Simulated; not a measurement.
# Nudged elastic band run: Cl2GeH4O2

input.yaml

```yaml
crystal:
  periodic: [false, false, false]
  atoms:
    - { symbol: Ge, position_ang: [-0.278797, -0.465639, -0.178094] }
    - { symbol: Cl, position_ang: [-0.230556, -0.69695, 1.947313] }
    - { symbol: O, position_ang: [1.332484, -0.462221, -0.791618] }
    - { symbol: H, position_ang: [1.995873, -0.916919, -0.293866] }
    - { symbol: O, position_ang: [-1.006857, 1.027957, -0.638851] }
    - { symbol: H, position_ang: [-1.944591, 1.046425, -0.760851] }
    - { symbol: Cl, position_ang: [-1.418014, -2.088882, -0.977163] }
    - { symbol: H, position_ang: [1.712462, 2.718101, 1.137807] }
    - { symbol: H, position_ang: [1.619396, 2.443328, 1.825923] }
basis:
  gaussian: { orbitals: def2-SVP }
hamiltonian:
  xc: hf
neb:
  order_check: false
  images: 5
  f_tol: 0.03
  max_iterations: 60
  final_atoms:
    - { symbol: Ge, position_ang: [-0.59090283, 0.4234244, -0.12443834] }
    - { symbol: Cl, position_ang: [2.53836325, 0.30785682, 3.10023799] }
    - { symbol: O, position_ang: [1.08207076, -0.01004131, 0.14020726] }
    - { symbol: H, position_ang: [1.56602958, -0.34014478, -0.60426329] }
    - { symbol: O, position_ang: [-0.67183888, 1.18463758, -1.6879863] }
    - { symbol: H, position_ang: [-1.38374854, 0.9561773, -2.26734113] }
    - { symbol: Cl, position_ang: [-1.79929537, -1.35820107, -0.22605848] }
    - { symbol: H, position_ang: [-1.03862234, 1.29410143, 1.02457722] }
    - { symbol: H, position_ang: [2.07934437, 0.14738964, 1.91566506] }
  initial_path:
    images:
      - { positions_ang: [[-0.278797, -0.465639, -0.178094], [-0.230556, -0.69695, 1.947313], [1.332484, -0.462221, -0.791618], [1.995873, -0.916919, -0.293866], [-1.006857, 1.027957, -0.638851], [-1.944591, 1.046425, -0.760851], [-1.418014, -2.088882, -0.977163], [1.712462, 2.718101, 1.137807], [1.619396, 2.443328, 1.825923]] }
      - { positions_ang: [[-0.18600746, -0.31151971, -0.11620606], [-0.14300136, -0.45083382, 2.15720047], [1.44200871, -0.3102019, -0.72873059], [1.99070285, -0.93086046, -0.4316312], [-0.95397306, 1.16092514, -0.62460069], [-1.898949, 1.09365207, -0.77465072], [-1.29430971, -2.00323992, -0.88039225], [1.46507126, 2.3034356, 0.94287872], [1.35985776, 2.05384299, 1.72673233]] }
      - { positions_ang: [[-0.09321791, -0.15740041, -0.05431813], [-0.05544671, -0.20471764, 2.36708794], [1.55153342, -0.1581828, -0.66584318], [1.98553271, -0.94480193, -0.5693964], [-0.90108912, 1.29389329, -0.61035038], [-1.85330701, 1.14087914, -0.78845045], [-1.17060542, -1.91759784, -0.7836215], [1.21768051, 1.88877021, 0.74795044], [1.10031953, 1.66435798, 1.62754165]] }
      - { positions_ang: [[-0.00042837, -0.00328112, 0.00756981], [0.03210793, 0.04139855, 2.57697541], [1.66105813, -0.0061637, -0.60295577], [1.98036256, -0.95874339, -0.7071616], [-0.84820518, 1.42686143, -0.59610007], [-1.80766501, 1.18810621, -0.80225017], [-1.04690112, -1.83195576, -0.68685075], [0.97028977, 1.47410481, 0.55302216], [0.84078129, 1.27487297, 1.52835098]] }
      - { positions_ang: [[-0.19725319, 0.13895405, -0.03643291], [0.86752637, 0.13021797, 2.75139627], [1.46806234, -0.00745623, -0.35523476], [1.84225157, -0.75254385, -0.67286216], [-0.78941641, 1.34612014, -0.96006215], [-1.66635952, 1.11079658, -1.29061382], [-1.29769921, -1.67403753, -0.53325333], [0.3006524, 1.41410369, 0.71020718], [1.25363565, 0.89904519, 1.65745568]] }
      - { positions_ang: [[-0.39407801, 0.28118923, -0.08043562], [1.70294481, 0.2190374, 2.92581713], [1.27506655, -0.00874877, -0.10751375], [1.70414058, -0.54634432, -0.63856273], [-0.73062765, 1.26537886, -1.32402422], [-1.52505403, 1.03348694, -1.77897748], [-1.54849729, -1.5161193, -0.3796559], [-0.36898497, 1.35410256, 0.8673922], [1.66649001, 0.52321741, 1.78656037]] }
      - { positions_ang: [[-0.59090283, 0.4234244, -0.12443834], [2.53836325, 0.30785682, 3.10023799], [1.08207076, -0.01004131, 0.14020726], [1.56602958, -0.34014478, -0.60426329], [-0.67183888, 1.18463758, -1.6879863], [-1.38374854, 0.9561773, -2.26734113], [-1.79929537, -1.35820107, -0.22605848], [-1.03862234, 1.29410143, 1.02457722], [2.07934437, 0.14738964, 1.91566506]] }
```

Run as:

```bash
$ dft run input.yaml --threads 2 --pin off --max-ram 3072MiB --backend cpu --events-out ev --progress --plain --runs-dir out
```

Output, in part (warnings, iteration lines, the closing report on the highest movable image, with atoms numbered from 0):

```
NEB end point (image 0): max|allowed force component| = 7.307e-3 eV/Å (the criterion of neb.relax_end_points is 1.000e-2)
NEB end point (image 6): max|allowed force component| = 2.142e-2 eV/Å (the criterion of neb.relax_end_points is 1.000e-2)
NEB iter   1: max|band force component| = 5.286e0 eV/Å  barrier→ = 4.1902 eV  barrier← = 4.0564 eV  Δτ_max = 0.2000 Å  (242 SCF iters)
NEB iter   2: max|band force component| = 6.478e0 eV/Å  barrier→ = 2.9269 eV  barrier← = 2.7930 eV  Δτ_max = 0.1027 Å  (171 SCF iters)
NEB iter   3: max|band force component| = 1.610e0 eV/Å  barrier→ = 2.7765 eV  barrier← = 2.6427 eV  Δτ_max = 0.2000 Å  (167 SCF iters)
NEB iter   4: max|band force component| = 1.228e0 eV/Å  barrier→ = 3.1339 eV  barrier← = 3.0000 eV  Δτ_max = 0.2000 Å  (169 SCF iters)
NEB iter   5: max|band force component| = 1.227e0 eV/Å  barrier→ = 3.4323 eV  barrier← = 3.2984 eV  Δτ_max = 0.1016 Å  (174 SCF iters)
NEB iter   6: max|band force component| = 1.497e0 eV/Å  barrier→ = 3.3616 eV  barrier← = 3.2278 eV  Δτ_max = 0.1020 Å  (168 SCF iters)
NEB iter   7: max|band force component| = 1.836e0 eV/Å  barrier→ = 3.0282 eV  barrier← = 2.8943 eV  Δτ_max = 0.1000 Å  (167 SCF iters)
NEB iter   8: max|band force component| = 2.106e0 eV/Å  barrier→ = 2.6035 eV  barrier← = 2.4697 eV  Δτ_max = 0.1929 Å  (164 SCF iters)
NEB iter   9: max|band force component| = 5.159e0 eV/Å  barrier→ = 2.3149 eV  barrier← = 2.1811 eV  Δτ_max = 0.0997 Å  (175 SCF iters)
NEB iter  10: max|band force component| = 7.861e-1 eV/Å  barrier→ = 1.7528 eV  barrier← = 1.6190 eV  Δτ_max = 0.2000 Å  (169 SCF iters)
NEB iter  11: max|band force component| = 1.267e0 eV/Å  barrier→ = 1.6208 eV  barrier← = 1.4869 eV  CI = image 2  Δτ_max = 0.2000 Å  (168 SCF iters)
NEB iter  12: max|band force component| = 1.616e0 eV/Å  barrier→ = 1.9630 eV  barrier← = 1.8292 eV  CI = image 2  Δτ_max = 0.2000 Å  (165 SCF iters)
NEB iter  13: max|band force component| = 2.198e0 eV/Å  barrier→ = 2.6267 eV  barrier← = 2.4929 eV  CI = image 2  Δτ_max = 0.2000 Å  (166 SCF iters)
NEB iter  14: max|band force component| = 3.312e0 eV/Å  barrier→ = 3.1692 eV  barrier← = 3.0353 eV  CI = image 2  Δτ_max = 0.0995 Å  (180 SCF iters)
NEB iter  15: max|band force component| = 2.746e0 eV/Å  barrier→ = 3.2817 eV  barrier← = 3.1478 eV  CI = image 2  Δτ_max = 0.1990 Å  (168 SCF iters)
NEB iter  16: max|band force component| = 9.676e-1 eV/Å  barrier→ = 3.0471 eV  barrier← = 2.9133 eV  CI = image 2  Δτ_max = 0.1389 Å  (171 SCF iters)
NEB iter  17: max|band force component| = 4.793e-1 eV/Å  barrier→ = 3.0056 eV  barrier← = 2.8718 eV  CI = image 2  Δτ_max = 0.0769 Å  (170 SCF iters)
NEB iter  18: max|band force component| = 2.069e-1 eV/Å  barrier→ = 2.9929 eV  barrier← = 2.8590 eV  CI = image 2  Δτ_max = 0.1352 Å  (173 SCF iters)
NEB iter  19: max|band force component| = 2.414e-1 eV/Å  barrier→ = 2.9886 eV  barrier← = 2.8548 eV  CI = image 2  Δτ_max = 0.0653 Å  (170 SCF iters)
NEB iter  20: max|band force component| = 1.318e-1 eV/Å  barrier→ = 2.9868 eV  barrier← = 2.8529 eV  CI = image 2  Δτ_max = 0.0680 Å  (171 SCF iters)
NEB iter  21: max|band force component| = 1.440e-1 eV/Å  barrier→ = 2.9848 eV  barrier← = 2.8510 eV  CI = image 2  Δτ_max = 0.0341 Å  (173 SCF iters)
NEB iter  22: max|band force component| = 8.223e-2 eV/Å  barrier→ = 2.9834 eV  barrier← = 2.8496 eV  CI = image 2  Δτ_max = 0.0341 Å  (173 SCF iters)
NEB iter  23: max|band force component| = 8.079e-2 eV/Å  barrier→ = 2.9823 eV  barrier← = 2.8485 eV  CI = image 2  Δτ_max = 0.0341 Å  (175 SCF iters)
NEB iter  24: max|band force component| = 6.860e-2 eV/Å  barrier→ = 2.9815 eV  barrier← = 2.8476 eV  CI = image 2  Δτ_max = 0.0341 Å  (167 SCF iters)
NEB iter  25: max|band force component| = 6.713e-2 eV/Å  barrier→ = 2.9807 eV  barrier← = 2.8469 eV  CI = image 2  Δτ_max = 0.0341 Å  (173 SCF iters)
NEB iter  26: max|band force component| = 5.533e-2 eV/Å  barrier→ = 2.9801 eV  barrier← = 2.8462 eV  CI = image 2  Δτ_max = 0.0342 Å  (175 SCF iters)
NEB iter  27: max|band force component| = 3.329e-2 eV/Å  barrier→ = 2.9796 eV  barrier← = 2.8458 eV  CI = image 2  Δτ_max = 0.0341 Å  (173 SCF iters)
NEB iter  28: max|band force component| = 2.768e-2 eV/Å  barrier→ = 2.9795 eV  barrier← = 2.8457 eV  CI = image 2  Δτ_max = 0.0194 Å  (176 SCF iters)
NEB iter  29: max|band force component| = 3.606e-2 eV/Å  barrier→ = 2.9795 eV  barrier← = 2.8457 eV  CI = image 2  Δτ_max = 0.0097 Å  (36 SCF iters)
NEB iter  30: max|band force component| = 2.309e-2 eV/Å  barrier→ = 2.9794 eV  barrier← = 2.8456 eV  CI = image 2  Δτ_max = 0.0000 Å  (339 SCF iters)
Total energy: -85600.18741827 eV, -3145.7488657303 hartree
Atom 0 at     0.179118     0.258136     0.011018 Å, force    -0.009449    -0.002448     0.002913 eV/Å
Atom 1 at     0.017274    -0.001320     2.590506 Å, force    -0.000379    -0.000425     0.001852 eV/Å
Atom 2 at     1.706115    -0.162282    -0.693044 Å, force     0.006499     0.005954    -0.003422 eV/Å
Atom 3 at     1.753147    -1.012065    -1.109044 Å, force    -0.004294    -0.001509     0.001650 eV/Å
Atom 4 at    -0.890686     1.424396    -0.696430 Å, force     0.006511     0.002462     0.000679 eV/Å
Atom 5 at    -1.668369     1.077795    -1.111746 Å, force     0.001034    -0.004013     0.000911 eV/Å
Atom 6 at    -0.945085    -1.582149    -0.239681 Å, force     0.000103     0.000335    -0.001148 eV/Å
Atom 7 at     0.948696     1.519270     0.829193 Å, force    -0.001337    -0.002034     0.001276 eV/Å
Atom 8 at     0.681190     1.083419     1.689829 Å, force     0.001312     0.001677    -0.004710 eV/Å
Dipole moment:    -0.011767    -0.020189    -0.407716 e Å
```

It converged. The band force fell under the threshold earlier too, but the program's further tests of the path sent the band on. Neighbouring images differ by up to 2.8 eV, so the band resolves the path poorly. A vibrational analysis at the climbing image gives one clearly imaginary mode, 1598i cm⁻¹: a first-order saddle point. The orbitals stay closed-shell, which can raise the energy where a bond breaks towards radicals; this wasn't checked here.

Final band (atoms are numbered from 1 in the order of the input):

```
image  path coordinate (Å)  energy (kJ/mol)  Ge1–Cl2 (Å)  H8–H9 (Å)  Ge1–H8 (Å)
    0                 0.00              0.0         2.14       0.75        3.98
    1                 1.60             17.0         2.13       0.74        2.87
    2                 3.21            287.5         2.60       1.00        1.69
    3                 4.88             56.4         3.71       1.88        1.51
    4                 6.55             31.0         4.08       2.80        1.51
    5                 8.22             19.0         3.91       3.11        1.51
    6                 9.89             12.9         4.49       3.44        1.51
```

Time of the run: 4.7 min on 2 threads of Arm Neoverse V1, with other jobs on the host, peak memory 0.29 GiB.
